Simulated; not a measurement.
Reactions of C2H9FSi2 (`C[SiH2][SiH2]CF`).

Computed with an electronic-structure code on PBE0-D4/def2-TZVP structures; ΔE is electronic, products minus reactants. CCSD(T)/CBS is the MP2 limit (def2-TZVPP, def2-QZVPP) plus CCSD(T) − MP2 in def2-TZVPP, frozen cores. This one scheme is used for every species. Functionals use def2-TZVPP. Triplets are unrestricted, without spin–orbit coupling. For Br, Ge, Se outer-core shells are correlated without core-valence functions, which leaves a few kJ/mol of doubt a bond. Scalar relativity is left out up to krypton. Each species was taken in one conformer, which may not be the lowest.

| reaction | PBE0-D4 (kcal/mol) | MP2/CBS(def2) (kcal/mol) | CCSD(T)/CBS(def2) (kcal/mol) |
| --- | --- | --- | --- |
| `C[SiH2][SiH2]CF` + `FCS` → `C[SiH2]SCF` + `FC[SiH3]` | -12.6 | -16.8 | -14.6 |
| `C[SiH2][SiH2]CF` → `FC[SiH2][SiH3]` + `[CH2]` (triplet) | 113.1 | 117.2 | 113.5 |
| `C[SiH2][SiH2]CF` + `[Cl][GeH2][Br]` → `FC[SiH2]Br` + `C[SiH2][GeH2][Cl]` | -7.6 | -10.6 | -9.5 |
| `C[SiH2][SiH2]CF` + H₂ → `FC[SiH3]` + `C[SiH3]` | -2.5 | -4.3 | -4.5 |
| `C[SiH2][SiH2]CF` + silanol → `FC[SiH2]O[SiH3]` + `C[SiH3]` | -22.7 | -28.2 | -26.8 |
| `C[SiH2][SiH2]CF` → `FC[SiH3]` + `C[SiH]` | 60.7 | 59.3 | 56.1 |
| `C[SiH2][SiH2]CF` + H₂Se → `FC[SiH2][SeH]` + `C[SiH3]` | -13.1 | -17.4 | -15.1 |
| `C[SiH2][SiH2]CF` → `F[SiH2]CC[SiH3]` | -40.4 | -49.3 | -45.6 |
| `C[SiH2][SiH2]CF` + NH₃ → `C[SiH2][SiH2]N` + fluoromethane | -12.7 | -14.6 | -13.7 |
| `C[SiH2][SiH2]CF` + `O=C[SeH]` → `C[SiH2][Se]C=O` + `FC[SiH3]` | -13.6 | -18.4 | -16.0 |

Largest T1 diagnostic: 0.015, for `O=C[SeH]`.

Wall times of runs on species here (2 to 14 atoms): PBE0-D4/def2-TZVPP single point (22 runs), 0.05 to 4.3 s each; MP2/def2-QZVPP single point (15 runs), 4.3 to 39 s each; PBE0-D4/def2-TZVP relaxation (22 runs), 0.15 to 66 s each; PBE0-D4/def2-TZVP vibrational analysis (18 runs), 0.15 s to 4 min each. They ran on 2 to 4 threads of various AMD EPYC and Arm Neoverse processors (where recorded). Some hosts were shared with other jobs. The program was a development build.
